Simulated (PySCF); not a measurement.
# Electronic absorption of C8H10O

C₈H₁₀O.
Bonds: C1–C2, C2–O3, O3–C4, C4–C5 (aromatic), C5–C6 (aromatic), C6–C7 (aromatic), C7–C8 (aromatic), C8–C9 (aromatic), C4–C9 (aromatic). Hydrogens: H10, H11, H12 on C1; H13, H14 on C2; H15 on C5; H16 on C6; H17 on C7; H18 on C8; H19 on C9.

Theory: TDDFT CAM-B3LYP/def2-SVPD, vertical, gas phase, core orbitals frozen in the response in PySCF 2.14.0, density-fitted response routines. The structure is a single PBE0-D3(BJ)/def2-SVP conformer in the gas phase; no vibrational or solvent corrections. Torsions of this conformer, `[CH3:1][CH2:2][O:3][c:4]1[cH:5][cH:6][cH:7][cH:8][cH:9]1`: C1–C2–O3–C4 180°, C2–O3–C4–C5 180°.

**Question.** Predict the UV-vis stick spectrum at this level.

**Answer.** 

```tsv
state	E (eV)	E (kJ/mol)	λ (nm)	f	|μ| (D)	symmetry	main configurations (H = HOMO, L = LUMO)
S1	5.18	500	239.3	0.032	1.27	A′	H→L (77%), H-1→L+1 (19%)
S2	5.93	572	209.1	0.088	1.98	A′	H→L+1 (72%), H-1→L (24%)
S3	6.43	621	192.7	0.0043	0.42	A″	H→L+2 (72%), H→L+3 (18%)
S4	6.86	662	180.6	0.021	0.90	A″	H→L+3 (67%), H→L+2 (10%)
S5	6.92	668	179.1	0.748	5.34	A′	H-1→L (71%), H→L+1 (24%)
S6	7.01	676	176.9	0.395	3.85	A′	H-1→L+1 (76%), H→L (18%)
S7	7.04	679	176.2	0.0013	0.22	–	H→L+4 (70%)
S8	7.29	704	170.0	0.0000	0.02	–	H-1→L+3 (42%), H-1→L+2 (39%)
S9	7.44	718	166.6	0.0033	0.34	A″	H→L+6 (51%), H→L+7 (16%), H→L+5 (10%)
S10	7.65	738	162.0	0.028	0.98	A″	H→L+5 (48%), H-1→L+4 (10%)
```

Triplets, Tamm–Dancoff:

```tsv
state	E (eV)	λ (nm)	main configurations (H = HOMO, L = LUMO)
T1	4.01	309.5	H→L+1 (48%), H-1→L (27%), H→L (18%)
T2	4.34	285.8	H→L (77%), H→L+1 (16%)
T3	4.73	262.3	H-1→L (65%), H→L+1 (31%)
T4	5.49	225.6	H-1→L+1 (95%)
```

The lowest singlet comes at 239 nm (500 kJ/mol) in the ultraviolet; it is of moderate strength; its leading configuration is HOMO→LUMO (77%). The most intense listed level is S5 at 6.92 eV (179 nm, f = 0.748), 1.74 eV above S1. Löwdin shares by element: HOMO carbon 46% or more, oxygen 20% (atoms not listed hold the other 33%); LUMO carbon 71% or more (atoms not listed hold the other 29%). The oscillator strengths of these states sum to 1.321; summed over the whole spectrum of an exact calculation they would give the number of electrons, 66 (Thomas–Reiche–Kuhn). Orbital energies (eV): HOMO-3 -10.66, HOMO-2 -10.51, HOMO-1 -8.51, HOMO -7.61, LUMO 0.85, LUMO+1 1.26, LUMO+2 1.35. Of the 10 states listed, 6 reach f = 0.01 and 1 stays under 0.0005. No computed singlet lies in the visible range (380 to 750 nm); the lowest, at 239 nm, stands 1.92 eV above its violet end (3.26 eV). The vertical ionisation energy (ΔSCF) is 8.26 eV, 0.60 eV above S10. Symmetry labels in Cs follow from the direction of the transition dipole and are given only for states with f of 0.002 or more. The window holds the lowest 10 singlets.

Time and hardware: the TDDFT CAM-B3LYP/def2-SVPD run behind this (19 atoms in its input) took 5.4 min (wall time) on one thread (processor not recorded).
